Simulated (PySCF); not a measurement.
A PySCF script (with the pyscf-properties extension) for the NMR shieldings of `[GeH2]1[C](C)=[C]([GeH2][F])[CH2]1`, C$_{4}$H$_{9}$FGe$_{2}$, on a GFN2-xTB geometry:

```python
import basis_set_exchange as bse
import numpy as np
from pyscf import gto, dft
from pyscf.prop import nmr

atoms = """
C    -1.219981   -1.589372   -0.698595
C    -0.809579   -0.258298   -0.183641
C     0.421782    0.220481    0.033248
Ge    2.163519   -0.632097   -0.190457
F     2.595520   -1.225515    1.408543
C     0.312114    1.627072    0.579652
Ge   -1.673333    1.418728    0.415191
H    -1.809880   -1.479043   -1.608786
H    -1.838671   -2.102120    0.037807
H    -0.344606   -2.205923   -0.910950
H     2.291871   -1.891563   -1.011115
H     3.295555    0.327356   -0.456000
H     0.723924    1.720707    1.584254
H     0.796764    2.370288   -0.054166
H    -2.382232    2.268154   -0.620333
H    -2.530366    1.440088    1.663937
"""
names = dict.fromkeys(["C", "Ge", "F", "H"], "pcSseg-1")
basis = {el: gto.basis.parse(bse.get_basis(n, elements=[el], fmt="nwchem")) for el, n in names.items()}
mol = gto.M(atom=atoms, basis=basis, charge=0, verbose=0)
mf = dft.RKS(mol, xc="PBE0")
mf.grids.level = 2
mf.grids.alignment = dft.numint.BLKSIZE   # the property module wants whole blocks of grid points
mf.conv_tol = 1e-9
mf.kernel()

calc = nmr.RKS(mf)   # GIAO
C = mf.mo_coeff
Co = C[:, mf.mo_occ > 0]
resp = mf.gen_response(singlet=True, hermi=2)
def vind(x):   # induced exchange potential for any number of trial vectors
    d = np.einsum("pi,xij,qj->xpq", C, 2 * x.reshape(-1, C.shape[1], Co.shape[1]), Co, optimize=True)
    return np.einsum("xpq,pi,qj->xij", resp(d - d.transpose(0, 2, 1)), C, Co, optimize=True).ravel()
mo1, _ = nmr.rhf.solve_mo1(calc, with_cphf=vind)
sigma = calc.kernel(mo1)
for i, s in enumerate(sigma):   # ppm
    w = np.linalg.eigvalsh((s + s.T) / 2)
    print("%2d %-2s iso %8.1f  s11 %8.1f  s22 %8.1f  s33 %8.1f" % (i, mol.atom_pure_symbol(i), w.mean(), *w))
```

Question: What are the results?

Answer: 
```
 0 C  iso    161.5  s11    146.2  s22    152.3  s33    186.0
 1 C  iso     14.5  s11    -85.2  s22      2.1  s33    126.5
 2 C  iso     27.1  s11    -74.3  s22     36.0  s33    119.7
 3 Ge iso   1370.4  s11   1270.4  s22   1321.8  s33   1519.0
 4 F  iso    423.5  s11    392.0  s22    407.3  s33    471.2
 5 C  iso    162.1  s11    145.0  s22    154.9  s33    186.4
 6 Ge iso   1438.3  s11   1330.5  s22   1398.5  s33   1585.9
 7 H  iso     29.6  s11     25.5  s22     27.8  s33     35.5
 8 H  iso     29.5  s11     25.6  s22     27.6  s33     35.2
 9 H  iso     29.3  s11     24.5  s22     30.2  s33     33.2
10 H  iso     25.9  s11     19.9  s22     21.4  s33     36.4
11 H  iso     26.4  s11     20.4  s22     21.7  s33     37.1
12 H  iso     29.2  s11     25.4  s22     27.8  s33     34.3
13 H  iso     29.5  s11     25.5  s22     27.9  s33     35.1
14 H  iso     26.4  s11     20.9  s22     21.2  s33     36.9
15 H  iso     26.3  s11     20.8  s22     21.1  s33     37.0
```

These numbers come from an equivalent density-fitted implementation of the same equations, which agrees with the script to about 0.01 ppm for H and up to a few tenths of a ppm for heavy atoms, so last digits may differ.

Relativistic effects, spin–orbit coupling among them, are left out; they matter for Ge and for the light atoms bonded to it.

Size and cost of the density-fitted run: 212 basis functions, 80 s wall time on 1 thread of an Arm Neoverse N1, shared host; peak memory 1.1 GiB.
